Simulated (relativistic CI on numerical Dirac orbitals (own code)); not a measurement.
**Energy levels of Lr LXVII**

Method of calculation: Dirac-Coulomb-Breit CI, KLI orbitals optimised for each configuration, model QED, unscaled Slater integrals (own radial code, finite nucleus).

CI space (outside the closed core [Ar] 3d10): 4s2.4p6.4d, 4s2.4p6.4f, 4s2.4p5.4d2, 4s2.4p5.4d.4f, 4s.4p6.4d2, 4s.4p6.4d.4f, 4s2.4p6.5s, 4s2.4p6.5p, 4p6.4d3, 4p5.4d4, 4p5.4d3.4f, 4s.4p6.4f2, 4s.4p5.4f3, 4p6.4f3. Double excitations out of closed p, d and f shells are left out; levels of such configurations are missing from the list, as are those of other unlisted configurations, and high levels can miss mixing partners.

The lowest level is 4s2.4p6.4d 2D_3/2, with 100 % of that term; Hund's rules for 4s2.4p6.4d give 2D with J = 3/2, in agreement.

```csv
No.,Configuration,Term,J,E (10³ cm⁻¹),%,Next component (%),Landé g
1,4s2.4p6.4d,2D,3/2,0.0,100,,0.788
2,4s2.4p6.4d,2D,5/2,869.9,100,,1.190
3,4s2.4p5.4d2,4D°,3/2,2124.0,35,26 4F°,0.944
4,4s2.4p5.4d2,4D°,1/2,2153.1,78,20 2P°,0.176
5,4s2.4p5.4d2,4F°,5/2,2174.1,32,24 2D°,0.999
6,4s2.4p5.4d2,2G°,7/2,2185.7,35,28 2F°,1.015
7,4s2.4p5.4d2,2P°,3/2,2304.0,36,19 4P°,1.312
8,4s2.4p5.4d2,4D°,5/2,2953.1,47,21 4P°,1.268
9,4s2.4p5.4d2,4G°,9/2,2990.9,69,20 2G°,1.164
10,4s2.4p5.4d2,4F°,7/2,3005.5,42,31 4D°,1.239
11,4s2.4p5.4d2,4D°,3/2,3034.1,47,34 2D°,1.096
12,4s2.4p5.4d2,4P°,5/2,3038.5,37,34 2F°,1.199
13,4s2.4p5.4d2,2H°,11/2,3050.3,75,25 4G°,1.125
14,4s2.4p5.4d2,2G°,7/2,3058.5,45,30 2F°,1.067
15,4s2.4p5.4d2,2S°,1/2,3088.8,36,29 4P°,1.622
16,4s2.4p5.4d2,2G°,7/2,3122.6,33,33 2F°,1.122
17,4s2.4p5.4d2,4D°,5/2,3126.6,46,40 2D°,1.233
18,4s2.4p5.4d2,4S°,3/2,3146.8,38,28 2D°,1.462
19,4s2.4p5.4d2,2G°,9/2,3155.2,65,20 2H°,1.089
20,4s2.4p5.4d2,2F°,5/2,3200.7,50,37 4s2.4p6.4f 2F°,0.878
21,4s2.4p5.4d2,2D°,3/2,3322.7,46,25 4F°,0.865
22,4s2.4p5.4d2,2P°,1/2,3391.8,74,20 4D°,0.628
23,4s2.4p6.4f,2F°,5/2,3618.2,61,30 4s2.4p5.4d2 2F°,0.865
24,4s2.4p6.4f,2F°,7/2,3673.0,83,8 4s2.4p5.4d2 2F°,1.153
25,4s2.4p5.4d2,4G°,11/2,3855.5,75,25 2H°,1.217
26,4s2.4p5.4d2,2D°,5/2,3896.1,53,19 2F°,1.206
27,4s2.4p5.4d2,4F°,9/2,3919.4,51,41 2G°,1.201
28,4s2.4p5.4d2,2F°,7/2,3961.2,47,39 4D°,1.232
29,4s2.4p5.4d2,2P°,1/2,3974.0,59,26 2S°,1.098
30,4s2.4p5.4d2,2P°,3/2,4102.0,55,23 2D°,1.281
31,4s2.4p5.4d2,2F°,7/2,4131.9,42,26 4D°,1.152
32,4s2.4p5.4d2,2P°,3/2,4232.1,56,17 2D°,1.274
33,4s2.4p5.4d2,2D°,5/2,4258.4,57,15 2F°,1.161
34,4s2.4p5.4d.4f,4G,5/2,5422.2,83,12 2F,0.621
35,4s2.4p5.4d.4f,2I,11/2,5515.5,47,33 4I,0.964
36,4s2.4p5.4d.4f,4G,7/2,5524.1,37,33 4H,0.879
37,4s2.4p5.4d.4f,4F,3/2,5548.2,34,26 2D,0.852
38,4s2.4p5.4d.4f,4D,1/2,5554.6,63,32 2P,0.306
39,4s2.4p5.4d.4f,4H,9/2,5565.7,31,30 2H,0.915
40,4s2.4p5.4d.4f,2D,5/2,5567.6,29,26 4F,1.019
41,4s2.4p5.4d.4f,2F,7/2,5594.7,31,27 2G,1.019
42,4s2.4p5.4d.4f,4F,3/2,5628.7,68,14 4D,0.593
43,4s2.4p5.4d.4f,4F,5/2,5640.3,33,27 4G,0.909
44,4s2.4p5.4d.4f,2H,9/2,5682.0,39,29 4H,0.990
45,4s2.4p5.4d.4f,4G,7/2,5697.4,31,26 2G,0.955
46,4s2.4p5.4d.4f,4P,1/2,5708.4,46,25 2S,1.828
47,4s2.4p5.4d.4f,2D,5/2,5761.8,34,19 2F,1.114
48,4s2.4p5.4d.4f,2P,3/2,5772.2,28,24 4D,1.233
49,4s2.4p5.4d.4f,4D,7/2,5803.3,27,22 4F,1.152
50,4s2.4p5.4d.4f,2H,11/2,5832.6,38,29 4G,1.136
51,4s2.4p5.4d.4f,4F,9/2,5847.9,39,34 4G,1.192
52,4s2.4p5.4d.4f,4I,13/2,5870.8,50,38 2I,1.100
53,4s2.4p5.4d.4f,4D,7/2,5880.4,31,21 2F,1.172
54,4s2.4p5.4d.4f,2F,5/2,5880.8,40,22 4D,1.058
55,4s2.4p5.4d.4f,2G,9/2,5899.6,35,30 2H,1.063
56,4s2.4p5.4d.4f,4G,9/2,5935.1,32,22 2G,1.090
57,4s2.4p5.4d.4f,2F,5/2,5936.7,52,23 2D,0.958
58,4s2.4p5.4d.4f,2G,7/2,5950.4,41,17 4D,1.036
59,4s2.4p5.4d.4f,2P,3/2,5950.4,26,26 2D,1.260
60,4s2.4p5.4d.4f,4H,11/2,5966.7,37,26 2H,1.068
61,4s2.4p5.4d.4f,2G,7/2,5974.1,29,22 4D,1.097
62,4s2.4p5.4d.4f,2D,3/2,5986.4,47,27 2P,1.001
63,4s2.4p5.4d.4f,4P,5/2,5998.6,35,28 2D,1.310
64,4s2.4p5.4d.4f,2P,1/2,6011.5,49,27 2S,1.083
65,4s2.4p5.4d.4f,4F,5/2,6406.9,31,28 4D,1.157
66,4s2.4p5.4d.4f,4F,7/2,6419.8,39,19 4G,1.126
67,4s2.4p5.4d.4f,4P,3/2,6421.5,40,24 4D,1.467
68,4s2.4p5.4d.4f,4H,11/2,6439.4,43,41 2H,1.099
69,4s2.4p5.4d.4f,4G,9/2,6455.2,41,24 4F,1.151
70,4s2.4p5.4d.4f,2F,5/2,6468.4,37,21 4D,1.056
```

Energies count from the lowest computed level; ° marks odd parity.

The mean weight of the leading LS term, summed over parents, in these 70 levels is 47 %, and that of the leading jj configuration (from the same eigenvectors) 96 %, so jj coupling describes them better and the LS labels are nominal.

At this charge energies of transitions that change n are usually good to better than 1 %, and those within a shell (Δn = 0) to a few per cent.

LS names give the leading component of a level, which can be under half, so a name can repeat, a term be missing and a line seem to break the LS rules.

The run behind this took 1.5 s (wall time) on one thread of Arm Neoverse V2. The host was shared with other jobs, which can slow a run.
